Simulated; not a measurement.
Values are calculated unless marked as measured or tabulated.
Md IV, configuration [Rn] 5f12. Code: a radial shooting solver on a logarithmic mesh with Libxc functionals. Model: scalar-relativistic Kohn-Sham, revPBE, spin-polarised, spherical densities, finite nucleus; open shells are filled with parallel spins first (spin-orbit coupling, left out, can overturn this in heavy ions); Fermi nuclear charge, rms radius 5.89 fm (estimated from 0.836 A^(1/3) + 0.57 fm).

Local quantities along the radius. ELF = 1/(1 + alpha^2) is the electron localisation function; alpha = (tau - tau_W)/tau_unif compares the Pauli kinetic energy density with that of the uniform gas (summed over spins); s = |grad rho|/(2 (3 pi^2)^(1/3) rho^(4/3)) is the reduced gradient; 4 pi r^2 rho is in e/bohr; -r V(r) is the screened charge that the Kohn-Sham potential of spin up presents (atomic units). tau is taken from the large components.

r (bohr)    ELF    alpha       s  4 pi r^2 rho  -r V(r)
0.001029  1.000  0.01990  0.9385         37.92    100.3
0.001188  1.000  0.02187  0.8830         44.66    100.1
0.001383  0.999  0.02441  0.8327         52.75    99.99
0.001597  0.999  0.02739  0.7926         61.37    99.82
0.001845  0.999  0.03111  0.7593         70.89    99.63
0.00213   0.999  0.03584  0.7327         81.22    99.41
0.00248   0.998  0.04233  0.7114         92.81    99.14
0.002864  0.997  0.05046  0.6975         104.2    98.85
0.003308  0.996  0.06137  0.6896         115.4    98.51
0.00382   0.994  0.07631  0.6877         126.2    98.14
0.004447  0.990  0.09863  0.6920         136.2    97.68
0.005136  0.984   0.1293  0.7019         143.9    97.19
0.005931  0.971   0.1742  0.7167         148.9    96.64
0.00685   0.945   0.2415  0.7349         151.0    96.01
0.007975  0.891   0.3501  0.7539         149.8    95.26
0.00921   0.797   0.5054  0.7651         145.7    94.46
0.01064   0.655   0.7260  0.7583         139.9    93.56
0.01228   0.498    1.004  0.7189         134.2    92.54
0.01419   0.382    1.272  0.6359         130.7    91.41
0.01651   0.335    1.408  0.5095         132.2    90.08
0.01907   0.367    1.313  0.3891         140.1    88.68
0.02203   0.465    1.073  0.3084         154.5    87.15
0.02544   0.593   0.8285  0.2825         173.0    85.46
0.02961   0.701   0.6527  0.3041         191.8    83.48
0.0342    0.747   0.5820  0.3531         202.9    81.41
0.0395    0.730   0.6082  0.4133         203.0    79.14
0.04562   0.639   0.7511  0.4641         192.0    76.67
0.0531    0.479    1.042  0.4698         174.7    73.84
0.06133   0.364    1.322  0.3933         163.1    70.94
0.07083   0.367    1.312  0.2700         164.5    67.87
0.0818    0.489    1.023  0.1996         178.8    64.64
0.09523   0.641   0.7486  0.2237         196.2    61.04
0.11      0.700   0.6540  0.3042         199.0    57.44
0.127     0.642   0.7461  0.3970         181.3    53.69
0.1467    0.466    1.071  0.4379         152.3    49.82
0.1708    0.325    1.442  0.3330         131.2    45.64
0.1972    0.391    1.248  0.1834         132.6    41.71
0.2278    0.584   0.8435  0.1673         145.8    37.81
0.263     0.702   0.6511  0.2596         149.2    33.96
0.3038    0.690   0.6711  0.3936         130.0    30.26
0.3536    0.526   0.9491  0.5233         94.56    26.55
0.4084    0.326    1.439  0.5117         66.66    23.24
0.4717    0.320    1.457  0.3274         54.87    20.18
0.5447    0.510   0.9796  0.2377         53.81    17.39
0.6341    0.636   0.7558  0.3000         52.24    14.62
0.7323    0.608   0.8028  0.3945         45.35    12.22
0.8458    0.518   0.9655  0.4637         35.77    10.13
0.9768    0.454    1.097  0.4901         27.23    8.398
1.137     0.464    1.076  0.5080         20.51    6.949
1.313     0.513   0.9752  0.5707         15.44    5.902
1.517     0.537   0.9283  0.7066         10.87    5.119
1.752     0.497    1.006  0.9360         6.834    4.541
2.039     0.372    1.299   1.328         3.575    4.080
2.355     0.208    1.953   1.935         1.631    3.750
2.72      0.077    3.452   2.949        0.6215    3.576
3.141     0.019    7.230   4.782        0.1948    3.530
3.656     0.003    19.39   8.678       0.04466    3.445
4.223     0.000    61.24   16.64      0.008425    3.300
4.877     0.000    239.6   34.85      0.001188    3.169

On this mesh the ELF has minima near r = 0.017, 0.061, 0.17, 0.47, 0.98 bohr, which separate the shells, and maxima near 0.034 (0.75), 0.11 (0.70), 0.26 (0.70), 0.63 (0.64), 1.5 (0.54).

Run time: the calculation behind this took 0.35 s (wall time) on one thread of Arm Neoverse V2. The host was shared with other jobs, which can slow a run.
